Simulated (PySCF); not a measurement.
Compound: C₅H₉NO.
Cartesian coordinates in Å at the PBE0-D3(BJ)/def2-SVP level; atoms count from 1:
```xyz
16
C5H9NO angstrom
C      2.551    0.639   -0.009
C      1.477   -0.414   -0.106
O      1.605   -1.439   -0.736
N      0.368   -0.149    0.688
C     -0.809    0.063    0.258
C     -1.185    0.160   -1.194
C     -1.920    0.250    1.247
H      2.138    1.636   -0.226
H      2.942    0.669    1.019
H      3.362    0.400   -0.707
H     -2.024   -0.521   -1.410
H     -1.541    1.178   -1.421
H     -0.352   -0.097   -1.859
H     -2.417    1.222    1.094
H     -2.690   -0.526    1.105
H     -1.532    0.194    2.271
```

Level of theory: PBE0-D3(BJ)/def2-SVP geometry optimisation, gas phase in PySCF.

Take the most abundant isotopes and a rigid rotor. The values belong to one conformer with, in the numbering `[CH3:1][C:2](=[O:3])[N:4]=[C:5]([CH3:6])[CH3:7]`, C1–C2–N4–C5 117°.

What are A, B and C (cm⁻¹)?

Ia = 105.23, Ib = 300.79, Ic = 333.25 u·Å²; 505379 MHz·u·Å²/I gives 4803, 1680 and 1516 MHz, that is A = 0.16020, B = 0.05605, C = 0.05058 cm⁻¹.

What kind of rotor is it?

A near-prolate asymmetric top: κ = (2 × 1680 − 4803 − 1516)/(4803 − 1516) = -0.90.

What does the inertial defect say?

Not planar: Δ = Ic − Ia − Ib = -72.76 u·Å². For a rigid frame Δ = −2 Σ m c², so Σ m c² = 36.38 u·Å² lies off the ab plane: 9.78 from hydrogen and 26.60 from heavier atoms. The atom farthest from that plane is 1.75 Å away.

List the rotational levels J(Ka,Kc) to J = 4 (cm⁻¹).

Above 0(0,0):
J = 1: 1(0,1) 0.1066, 1(1,1) 0.2108, 1(1,0) 0.2162
J = 2: 2(0,2) 0.3197, 2(1,2) 0.4186, 2(1,1) 0.4350, 2(2,1) 0.7474, 2(2,0) 0.7476
J = 3: 3(0,3) 0.6387, 3(1,3) 0.7302, 3(1,2) 0.7629, 3(2,2) 1.0673, 3(2,1) 1.0684, 3(3,1) 1.6019, 3(3,0) 1.6019
J = 4: 4(0,4) 1.0632, 4(1,4) 1.1453, 4(1,3) 1.1999, 4(2,3) 1.4937, 4(2,2) 1.4968, 4(3,2) 2.0288, 4(3,1) 2.0288, 4(4,1) 2.7766, 4(4,0) 2.7766
Those of J = 1 are B + C, A + C and A + B.

Predict some low-J microwave lines.

The dipole components are |μa| = 2.49 D, |μb| = 0.79 D, |μc| = 2.34 D. The squared components, which scale the intensities, stand as 1.00 : 0.10 : 0.88 (a : b : c). Some lines, for components of 0.1 D or more:

```
type  branch         J(Ka,Kc)    MHz  lower level (cm⁻¹)
   c       Q  1(1,1) ← 1(0,1)   3122               0.107
   a       R  2(1,2) ← 1(1,1)   6230               0.211
   a       R  2(0,2) ← 1(0,1)   6387               0.107
   a       R  2(1,1) ← 1(1,0)   6557               0.216
   b       R  2(1,2) ← 1(0,1)   9352               0.107
   c       Q  2(2,1) ← 2(1,1)   9367               0.435
   b       Q  2(2,0) ← 2(1,1)   9374               0.435
   c       R  2(1,1) ← 1(0,1)   9843               0.107
   b       Q  2(2,1) ← 2(1,2)   9858               0.419
   b       R  2(2,1) ← 1(1,0)  15924               0.216
   c       R  2(2,0) ← 1(1,0)  15931               0.216
   c       R  2(2,1) ← 1(1,1)  16088               0.211
   b       R  2(2,0) ← 1(1,1)  16094               0.211
```

Estimate the classical rotational partition function at 50 K, 100 K and 298.15 K.

Point group C1, symmetry number σ = 1; q = (√π/σ)·√((kT/h)³/(ABC)), k/h = 20836.6 MHz/K: 17000 at 50 K, 48200 at 100 K, 248000 at 298.15 K.

Not checked by PBE0-D3(BJ)/def2-SVP frequencies. Constants of a rigid frame at the computed geometry: no zero-point averaging, no centrifugal distortion. A rigid rotor knows nothing of internal rotation, which can split or shift real lines. Quadrupole hyperfine structure (14N) is left out.

Time: 39 s; peak memory 0.63 GiB. Hardware: one thread of an Intel Xeon 6975P-C, shared host with 192 logical CPUs at a one-minute load of 79. These figures are those of the optimisation.
